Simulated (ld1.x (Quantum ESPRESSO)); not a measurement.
Scattering properties, PAW potential for Ag (Z = 47)

ld1.x (Quantum ESPRESSO) 7.5 input, shortened:

```
&input
   title='Ag', zed=47., rel=1, dft='PZ', iswitch=3,
   config='[Kr] 4d10 5s1 5p0'
 /
 &inputp
   pseudotype=3, lpaw=.true., tm=.true., lloc=-1, rcloc=1.35,
   nlcc=.true., new_core_ps=.true., rcore=1.10,
   which_augfun='BESSEL', rmatch_augfun=1.05
 /
6
4S  1  0   2.00   0.00  1.40  1.70  0.0
5S  2  0   1.00   0.00  1.40  1.70  0.0
4P  2  1   6.00   0.00  1.45  1.70  0.0
5P  3  1   0.00   0.00  1.45  1.70  0.0
4D  3  2  10.00   0.00  1.60  2.00  0.0
4D  3  2   0.00  -0.05  1.60  2.00  0.0
 &test
   configts(1)='4s2 4p6 4d10 5s1 5p0'
 /
```

The phase is arctan(r·u′/u) with u = r·R(r), unwrapped; energies in Ry, scanned from -9 to 5 Ry. A pole is an energy at which the radial function vanishes at the test radius. The pseudo phase is shifted by a multiple of π to meet the all-electron one at the reference energy, and phase errors are pseudo minus all-electron; the curves can meet again beyond the range given. Levels narrower than the energy grid can be missing from the lists of poles.

| channel | radius (bohr) | reference energy (Ry) | poles, all-electron | poles, pseudo | unbroken range about the reference energy with phases within 0.05 rad | phase error 1 Ry above the reference energy (rad) |
| --- | --- | --- | --- | --- | --- | --- |
| s | 2.21 | -0.35 | -6.94, 3.81 | -6.94, 3.84 | the whole range | +0.000 |
| p | 2.21 | -0.06 | -4.21 | -4.21 | the whole range | -0.007 |
| d | 2.21 | -0.56 | -0.05 | -0.05 | the whole range | -0.000 |

The ghost test of this file was not conclusive. Its overlap operator is not positive definite in a basis up to 400 Ry (lowest eigenvalue p -0.25), so the file is unfit for use: the generalised eigenproblem breaks down once the basis is large enough, and its test numbers describe a broken file.

Phases in the p channel:

```
E (Ry)  all-electron  pseudo
 -9.00         1.411   1.404
 -8.76         1.408   1.403
 -8.52         1.405   1.402
 -8.28         1.402   1.399
 -8.04         1.399   1.397
 -7.80         1.396   1.394
 -7.56         1.392   1.390
 -7.32         1.389   1.387
 -7.08         1.384   1.382
 -6.84         1.380   1.378
 -6.60         1.375   1.373
 -6.36         1.369   1.367
 -6.12         1.362   1.361
 -5.88         1.354   1.353
 -5.64         1.344   1.343
 -5.40         1.332   1.330
 -5.16         1.313   1.312
 -4.92         1.282   1.280
 -4.68         1.204   1.202
 -4.44         0.485   0.479
 -4.20        -1.579  -1.579
 -3.96        -1.700  -1.700
 -3.72        -1.741  -1.742
 -3.48        -1.766  -1.767
 -3.24        -1.784  -1.785
 -3.00        -1.800  -1.801
 -2.76        -1.815  -1.816
 -2.52        -1.830  -1.831
 -2.28        -1.846  -1.847
 -2.04        -1.863  -1.864
 -1.80        -1.882  -1.883
 -1.56        -1.903  -1.904
 -1.32        -1.928  -1.928
 -1.08        -1.956  -1.957
 -0.84        -1.991  -1.991
 -0.60        -2.033  -2.033
 -0.36        -2.086  -2.086
 -0.12        -2.154  -2.154
  0.12        -2.244  -2.244
  0.36        -2.368  -2.369
  0.60        -2.543  -2.545
  0.84        -2.788  -2.793
  1.08        -3.110  -3.120
  1.32        -3.462  -3.477
  1.56        -3.771  -3.788
  1.80        -4.002  -4.018
  2.04        -4.165  -4.181
  2.28        -4.282  -4.297
  2.52        -4.368  -4.382
  2.76        -4.433  -4.447
  3.00        -4.484  -4.497
  3.24        -4.525  -4.538
  3.48        -4.558  -4.572
  3.72        -4.587  -4.600
  3.96        -4.611  -4.625
  4.20        -4.632  -4.646
  4.44        -4.651  -4.665
  4.68        -4.668  -4.683
  4.92        -4.683  -4.699
```

The calculation behind this took 2.5 s of wall time on one thread (processor not recorded).
